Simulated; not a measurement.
Task: All-electron atom: the livermorium ion Lv4+ in [Rn] 5f14 6d9 7s2 7p1 (not the ground configuration). Method: scalar-relativistic Kohn-Sham, r2SCAN, spin-polarised, spherical densities, finite nucleus; open shells are filled with parallel spins first (spin-orbit coupling, left out, can overturn this in heavy ions); meta-GGA in the generalised Kohn-Sham scheme; Fermi nuclear charge, rms radius 6.12 fm (estimated from 0.836 A^(1/3) + 0.57 fm); computed with a radial shooting solver on a logarithmic mesh with Libxc functionals. Some entries of the table are withheld. Estimate them.

orbital,occ.,eigenvalue (eV),r(max) (bohr)
1s up,1,-212248.2,0.004745
1s down,1,-212248.2,0.004745
2s up,1,-44099.92,0.03185
2s down,1,-44099.83,0.03185
2p up,3,-32221.26,0.03032
2p down,3,-32221.16,0.03032
3s up,1,-11985.74,0.09299
3s down,1,-11985.71,0.09299
3p up,3,-8827.799,0.1029
3p down,3,-8827.768,0.1029
3d up,5,-7051.233,0.08575
3d down,5,-7051.167,0.08575
4s up,1,-3535.953,0.2066
4s down,1,-3535.871,0.2066
4p up,3,-2514.647,0.2345
4p down,3,-2514.593,0.2345
4d up,5,-1837.277,0.2377
4d down,5,-1837.204,0.2377
4f up,7,-1228.631,0.2000
4f down,7,-1228.552,0.2000
5s up,1,-990.4784,0.4109
5s down,1,-990.2489,0.4109
5p up,3,-649.8483,0.4752
5p down,3,-649.6659,0.4753
5d up,5,-398.9120,0.5209
5d down,5,-398.7456,0.5210
6s up,1,-236.5602,0.8017
6s down,1,-236.0551,0.8011
5f up,7,-170.9873,0.5651
5f down,7,-170.7451,0.5651
6p up,3,(1),0.9733
6p down,3,(2),0.9726
6d up,5,-68.7033,1.202
6d down,4,-67.6163,1.200
7s up,1,-60.8689,(3)
7s down,1,-59.3719,(4)
7p up,1,(5),2.197
7p down,0,(6),2.181

Result: 
(1) 6p up eigenvalue (eV): -139.2179
(2) 6p down eigenvalue (eV): -138.3890
(3) 7s up r(max) (bohr): 1.692
(4) 7s down r(max) (bohr): 1.682
(5) 7p up eigenvalue (eV): -38.7653
(6) 7p down eigenvalue (eV): -36.7674

Time and hardware: the run behind this took 0.29 s of wall time on one thread (processor not recorded).
